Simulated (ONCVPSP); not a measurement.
**Configuration tests for Ni (Z = 28) (ONCV)**

- Element: nickel (Ni)
- Generator: ONCVPSP 4.0.1
- Type: optimised norm-conserving Vanderbilt (ONCV)
- Functional: LDA (Perdew-Wang 92)
- Relativity: scalar-relativistic
- Frozen core: [Ar]
- Valence charge: 10
- Reference configuration: 3d8 4s1.75 (charge +0.25)
- Partial waves: 4s: rc 2.35 bohr, ncon 4, nbas 7, qcut 3.4 1/bohr, 2 projectors, debl 3.7 Ha; p scattering state at 0.19 Ha: rc 2.50 bohr, ncon 4, nbas 8, qcut 3.7 1/bohr, 3 projectors, debl 3.9 Ha; 3d: rc 1.05 bohr, ncon 4, nbas 8, qcut 12.4 1/bohr, 3 projectors, debl 0.2 Ha
- Local potential: polynomial inside 0.85 bohr (lpopt 5, dvloc0 3 Ha)
- Core correction: Teter function, parameters optimised by the program

In the p channel the program set the typed energies aside and used 0.050, 3.950, 7.850 Ha. In the d channel the program set the typed energies aside and used -0.414, 0.250, 0.450 Ha.

Energies are relative to the spin-unpolarised reference configuration 3d8 4s1.75; without spin polarisation the order of configurations can differ from experiment.

```tsv
valence configuration	charge	ΔE all-electron (eV)	error AE − PS (meV)
3d8 4s2	0	-1.689	-0.1
3d8 4s1	+1	7.905	-4.4
3d8 4s0	+2	25.558	-25
3d7 4s0	+3	63.362	-94
```

Levels in the configuration 3d8 4s1:

| level | all-electron (eV) | pseudo (eV) |
| --- | --- | --- |
| 3d | -18.264 | -18.226 |
| 4s | -13.506 | -13.515 |

Note: ghosts flagged at negative energy: s at -36.7 eV; GHOST(+) flagged for d at 29.4 eV, p at 218.5 eV. A true bound ghost makes a file unfit for plane-wave use.

The ONCVPSP run behind this took 6.1 s of wall time on one thread (processor not recorded).
